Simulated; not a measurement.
Reaction (redistribution): `C=[C](F)[GaH2]` + `CBF` → `[F][GaH2]` + `C=C(F)BC`

Program: an electronic-structure code. Geometries: PBE0-D4/def2-TZVP. ΔE: electronic, gas phase. CCSD(T)/CBS is the MP2 limit (def2-TZVPP, def2-QZVPP) plus CCSD(T) − MP2 in def2-TZVPP, frozen cores. This one scheme is used for every species. DFT in def2-TZVPP. For Ga outer-core shells are correlated without core-valence functions, which leaves a few kJ/mol of doubt a bond. Scalar relativity is left out up to krypton. One conformer a species, not always the lowest.

```json
{"level": "LDA (SPW92)", "ΔE (kcal/mol)": "5.8"}
{"level": "PBE-D4", "ΔE (kcal/mol)": "4.7"}
{"level": "HF/def2-SVP", "ΔE (kcal/mol)": "5.8"}
{"level": "CCSD/def2-TZVPP", "ΔE (kcal/mol)": "5.9"}
```

Problem. What does CCSD(T)/CBS give? (Estimate.)

Solution. The calculation gave: +5.9 kcal/mol. The listed levels differ from it by -0.1, -1.2, -0.1, 0.0 kcal/mol.

Largest T1 diagnostic among the species: 0.014.

Leaving LDA and LC-ωPBE aside and taking each functional with its dispersion term where it has one, the values, not all of them listed here, spread over 1.6 kcal/mol, from B97M-V to ωB97M-V. LDA lies +1.1 kcal/mol from PBE without D4.

CCSD(T)/CBS has its own doubt, a few kJ/mol and more with outer-core shells, so smaller differences from it don't rank the levels.

Wall times of runs on species here (4 to 11 atoms): PBE-D4/def2-TZVPP single point (4 runs), 1.1 to 2.7 s each; PBE0-D4/def2-TZVP vibrational analysis (4 runs), 27 s to 1.8 min each. They ran on 2 to 4 threads of various AMD EPYC, Arm Neoverse and Intel Xeon processors (where recorded). Some hosts were shared with other jobs. The program was a development build.
